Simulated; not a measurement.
Results of a calculation; reference values are marked as such.
Species: the dubnium ion Db100+. Configuration: [He] 2s2 2p1 (the NIST ground configuration).

Level of theory: Dirac Kohn-Sham, LDA (Slater exchange, Perdew-Wang correlation), spin-unpolarised, spherical densities, finite nucleus; open shells fill j = l - 1/2 first; Fermi nuclear charge, rms radius 5.96 fm (estimated from 0.836 A^(1/3) + 0.57 fm) (a radial shooting solver on a logarithmic mesh with Libxc functionals).

Energy parts (hartree):
| part | energy |
|---|---|
| total | -18280.3717 |
| kinetic | 28379.4779 |
| electron-nucleus | -47010.7377 |
| Hartree | 477.5453 |
| exchange-correlation | -126.6571 |

Orbitals (lengths in bohr, moments of r in powers of bohr; r(90%) holds 90 % of the orbital's charge):
orbital  occ.  eigenvalue (hartree)       <r^4>  <1/r>  r(90%)      <r^2>
1s1/2       2             -6462.288   9.219e-08  159.3  0.0208  0.0001749
2s1/2       2             -1645.015  0.00001030  43.10  0.0707   0.002384
2p1/2       1             -1630.222   5.386e-06  43.27  0.0598   0.001554
2p3/2       0             -1329.792  0.00001282  27.61  0.0746   0.002576
3s1/2       0             -684.9579   0.0002708  17.01   0.159    0.01344
3p1/2       0             -680.4218   0.0002074  17.05   0.150    0.01147
3p3/2       0             -592.2264   0.0003664  12.47   0.172    0.01550
3d3/2       0             -588.4909   0.0001909  12.40   0.147    0.01070
3d5/2       0             -569.2669   0.0002248  11.59   0.153    0.01175

The highest occupied level is 2p1/2 at -44361 eV. The density falls to 0.001 e/bohr^3 at r = 0.20 bohr. Summed over all electrons, <r^2> = 0.006672 bohr^2, which gives a Langevin (diamagnetic) susceptibility term of -0.00528 x 10^-6 cm^3/mol. For comparison, the ionisation energy in NIST's Atomic Spectra Database is 44500 eV (theoretical). In exact Kohn-Sham theory the highest level is minus the ionisation energy, but local and semilocal functionals leave it too shallow, through self-interaction and a potential that decays too fast; potentials with the right tail come closer.

Run on one thread of a shared host, so times are rough (Arm Neoverse N1): 0.05 s of CPU time, 0.05 s wall, 11 iterations on 2189 mesh points.

Beside tabulated values, note that spin-unpolarised runs miss the spin-polarisation part of the exchange energy of open shells.
